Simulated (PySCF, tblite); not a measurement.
Species: C₇H₁₃FO.
SMILES with atom numbers: `[CH3:1][CH:2]([CH3:3])[C:4]([CH3:5])([CH3:6])[C:7](=[O:8])[F:9]` (hydrogens: H10, H11, H12 on C1; H13 on C2; H14, H15, H16 on C3; H17, H18, H19 on C5; H20, H21, H22 on C6)

Geometry (GFN2-xTB, Å), atoms numbered from 1 in this order:
```
atom  x, y, z in Å
C1    -1.4216   -1.3051    0.4080
C2    -0.9113    0.1151    0.1768
C3    -1.5294    0.6809   -1.1025
C4     0.6392    0.2104    0.1479
C5     1.2470   -0.2906    1.4694
C6     1.2767   -0.5283   -1.0293
C7     1.0100    1.6650    0.0404
O8     1.6745    2.2276   -0.7558
F9     0.4867    2.3924    1.0785
H10   -2.5092   -1.2951    0.4136
H11   -1.0984   -1.9736   -0.3853
H12   -1.0864   -1.7015    1.3620
H13   -1.2494    0.7309    1.0177
H14   -1.3423    0.0238   -1.9479
H15   -2.6062    0.7734   -0.9809
H16   -1.1291    1.6658   -1.3334
H17    0.7393    0.1523    2.3230
H18    1.1653   -1.3719    1.5296
H19    2.3021   -0.0282    1.5211
H20    1.0033   -1.5790   -1.0145
H21    0.9689   -0.0907   -1.9743
H22    2.3597   -0.4541   -0.9649
```

Computed with PBE0/pcSseg-1 in PySCF (dipole) on a GFN2-xTB geometry, gas phase.

Take the most abundant isotopes and a rigid rotor. The values belong to one conformer with, in the numbering `[CH3:1][CH:2]([CH3:3])[C:4]([CH3:5])([CH3:6])[C:7](=[O:8])[F:9]`, C1–C2–C4–C5 -59°, C2–C4–C7–O8 -124°.

(1) Give the principal moments of inertia and the rotational constants in GHz.

(2) What kind of rotor is it?

(3) Is it planar, by Δ = Ic − Ia − Ib?

(4) Give the other two planar moments, Paa and Pbb, and the rms extents of the mass along the axes.

(5) Which types of transition are allowed, and where do some lines up to J = 4 fall?

## Answers

(1) Ia = 241.16, Ib = 389.01, Ic = 413.77 u·Å²; 505379 MHz·u·Å²/I gives 2096, 1299 and 1221 MHz, that is A = 2.0956, B = 1.2991, C = 1.2214 GHz.

(2) An asymmetric top; Ray's κ = -0.822.

(3) Not planar: Δ = Ic − Ia − Ib = -216.40 u·Å². For a rigid frame Δ = −2 Σ m c², so Σ m c² = 108.20 u·Å² lies off the ab plane: 22.30 from hydrogen and 85.90 from heavier atoms. The atom farthest from that plane is 2.26 Å away.

(4) Paa = Σ m a² = (Ib + Ic − Ia)/2 = 280.81 and Pbb = Σ m b² = (Ia + Ic − Ib)/2 = 132.96 u·Å². With the mass M = 132.10 u, the rms extents √(P/M) along a, b and c are 1.46, 1.00, 0.91 Å.

(5) The dipole components are |μa| = 2.98 D, |μb| = 1.15 D, |μc| = 0.26 D. Intensities carry the squares of the components, which stand as 1.00 : 0.15 : 0.01 (a : b : c). Some lines, for components of 0.1 D or more:

| type | branch | J(Ka,Kc) | MHz | lower level (cm⁻¹) |
| --- | --- | --- | --- | --- |
| b | Q | 2(1,1) ← 2(0,2) | 957 | 0.252 |
| c | Q | 3(2,2) ← 3(1,2) | 2276 | 0.540 |
| c | Q | 2(2,1) ← 2(1,1) | 2389 | 0.284 |
| b | Q | 3(2,2) ← 3(1,3) | 2742 | 0.524 |
| c | R | 1(1,0) ← 0(0,0) | 3395 | 0.000 |
| b | Q | 3(3,0) ← 3(2,1) | 4153 | 0.617 |
| a | R | 2(1,1) ← 1(1,0) | 5119 | 0.113 |
| b | R | 4(0,4) ← 3(1,3) | 9404 | 0.524 |
| a | R | 4(2,2) ← 3(2,1) | 10131 | 0.617 |
| c | R | 3(3,1) ← 2(2,1) | 11742 | 0.364 |
| c | R | 4(4,0) ← 3(3,0) | 15930 | 0.755 |

Its GFN2-xTB frequencies are all real (lowest 34 cm⁻¹). These are rigid-rotor constants of the computed structure; measured ground-state constants (B0) also hold zero-point vibration. A rigid rotor knows nothing of internal rotation, which can split or shift real lines.

One of the runs behind this, the PBE0/pcSseg-1 NMR shielding run (22 atoms in its input), took 2.4 min (wall time) on one thread (processor not recorded).
